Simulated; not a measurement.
Isoelectronic series with 16 electrons, each ion in its NIST ground configuration. Calculated with a radial shooting solver on a logarithmic mesh with Libxc functionals: scalar-relativistic Kohn-Sham, BLYP, spin-polarised, spherical densities, finite nucleus; open shells are filled with parallel spins first (spin-orbit coupling, left out, can overturn this in heavy ions); Fermi nuclear charge, rms radius of each element as measured or else 0.836 A^(1/3) + 0.57 fm. Total energies (hartree) and orbital eigenvalues (hartree):

| ion | configuration | E (hartree) | 3p down | 3p up | 3s down | 3s up |
|---|---|---|---|---|---|---|
| La41+ | [Ne] 3s2 3p4 | -7016.9146 | -114.4749 | -115.0482 | -121.5226 | -122.0935 |
| Pr43+ | [Ne] 3s2 3p4 | -7569.4169 | -125.1295 | -125.7276 | -132.8914 | -133.4871 |
| Pm45+ | [Ne] 3s2 3p4 | -8145.6025 | -136.2795 | -136.9025 | -144.8282 | -145.4489 |
| Eu47+ | [Ne] 3s2 3p4 | -8745.8976 | -147.9290 | -148.5771 | -157.3449 | -157.9908 |
| Tb49+ | [Ne] 3s2 3p4 | -9370.8512 | -160.0826 | -160.7558 | -170.4554 | -171.1266 |
| Ho51+ | [Ne] 3s2 3p4 | -10020.8532 | -172.7450 | -173.4434 | -184.1718 | -184.8687 |
| Tm53+ | [Ne] 3s2 3p4 | -10696.5489 | -185.9210 | -186.6449 | -198.5107 | -199.2333 |
| Lu55+ | [Ne] 3s2 3p4 | -11398.4089 | -199.6160 | -200.3654 | -213.4864 | -214.2350 |
| Ta57+ | [Ne] 3s2 3p4 | -12127.2130 | -213.8351 | -214.6102 | -229.1187 | -229.8935 |
| Re59+ | [Ne] 3s2 3p4 | -12883.5178 | -228.5841 | -229.3850 | -245.4247 | -246.2259 |
| Ir61+ | [Ne] 3s2 3p4 | -13668.0475 | -243.8686 | -244.6955 | -262.4246 | -263.2525 |
| Au63+ | [Ne] 3s2 3p4 | -14481.5803 | -259.6949 | -260.5479 | -280.1405 | -280.9953 |
| Tl65+ | [Ne] 3s2 3p4 | -15324.9365 | -276.0691 | -276.9485 | -298.5958 | -299.4778 |
| Bi67+ | [Ne] 3s2 3p4 | -16199.0006 | -292.9980 | -293.9039 | -317.8162 | -318.7256 |
| At69+ | [Ne] 3s2 3p4 | -17104.8023 | -310.4882 | -311.4208 | -337.8306 | -338.7676 |
| Fr71+ | [Ne] 3s2 3p4 | -18042.9701 | -328.5471 | -329.5067 | -358.6620 | -359.6268 |
| Ac73+ | [Ne] 3s2 3p4 | -19015.4501 | -347.1817 | -348.1685 | -380.3578 | -381.3508 |
| Pa75+ | [Ne] 3s2 3p4 | -20022.8562 | -366.3998 | -367.4141 | -402.9432 | -403.9646 |
| Np77+ | [Ne] 3s2 3p4 | -21066.6007 | -386.2096 | -387.2515 | -426.4591 | -427.5091 |
| Am79+ | [Ne] 3s2 3p4 | -22147.4942 | -406.6195 | -407.6894 | -450.9361 | -452.0149 |

Time and hardware: 20 timed runs behind this needed 0.14 to 0.15 s of wall time each (median 0.14 s), on one thread (processor not recorded).
